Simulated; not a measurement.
`C[O][Al]([CH3])[OH]` + CH₄ → `[CH3][Al]([CH3])[OH]` + CH₃OH at 500 K and 1 bar (formal exchange of groups at the Al–O bond).

Program: an electronic-structure code. Geometries: PBE0-D4/def2-TZVP. ΔE: electronic, gas phase. CCSD(T)/CBS is the MP2 limit (def2-TZVPP, def2-QZVPP) plus CCSD(T) − MP2 in def2-TZVPP, frozen cores. This one scheme is used for every species. Each species was taken in one conformer, which may not be the lowest.

```csv
species,CCSD(T)/CBS energy (Eh),H − E (kJ/mol),S (J/(mol·K))
`C[O][Al]([CH3])[OH]`,-472.79725,293.9,457.1
CH₄,-40.46206,135.6,206.8
`[CH3][Al]([CH3])[OH]`,-397.58789,271.2,431.6
CH₃OH,-115.61712,157.0,265.4
```

H − E and S are ideal-gas, rigid-rotor, harmonic terms from PBE0-D4/def2-TZVP, for one conformer and one mirror image of each species. 1 Eh = 2625.50 kJ/mol, R = 8.31446 J/(mol·K).

By hand: ΔE, ΔH, ΔS and ΔG.

ΔE = (-397.58789) + (-115.61712) − (-472.79725) − (-40.46206) = 0.05430 Eh = 142.6 kJ/mol. Δ(H − E) = 271.2 + 157.0 − 293.9 − 135.6 = -1.3, so ΔH = 141.3 kJ/mol. ΔS = 431.6 + 265.4 − 457.1 − 206.8 = 33.1 J/(mol·K). ΔG = 141.3 − 500 × (33.1)/1000 = 124.8 kJ/mol.

By hand: the equilibrium constant, and the temperature at which ΔG would vanish if ΔH and ΔS stayed fixed.

log₁₀ K = −ΔG/(RT ln 10) = -13.0. ΔG = 0 at ΔH/ΔS = 4269 K, far beyond where these terms or the molecules hold.

ΔH outweighs TΔS. A doubt of 5 kJ/mol in ΔE shifts log₁₀ K by 0.5 here. Other conformers and mirror images would add mixing entropy, several J/(mol·K) or more a flexible species. Modes under 60 cm⁻¹, often nearly free rotors, make the harmonic entropy too high. These are equilibria of isolated gas molecules and say nothing of rates. Largest T1 diagnostic: 0.012 (customary marks: 0.02 for closed shells, 0.045 for open ones).

Wall times of runs on species here (5 to 12 atoms): PBE0-D4/def2-TZVPP single point (4 runs), 0.25 to 6.5 s each on 2 to 4 threads; PBE0-D4/def2-TZVP relaxation (4 runs), 0.85 s to 1.9 min each on 2 to 4 threads; CCSD(T)/def2-QZVPP single point (2 runs), 4.8 to 87 s each on 2 threads; PBE0-D4/def2-TZVP vibrational analysis (4 runs), 1.7 s to 4.7 min each on 2 to 4 threads. The processor was Arm Neoverse V2 (where recorded). Some hosts were shared with other jobs. The program was a development build.
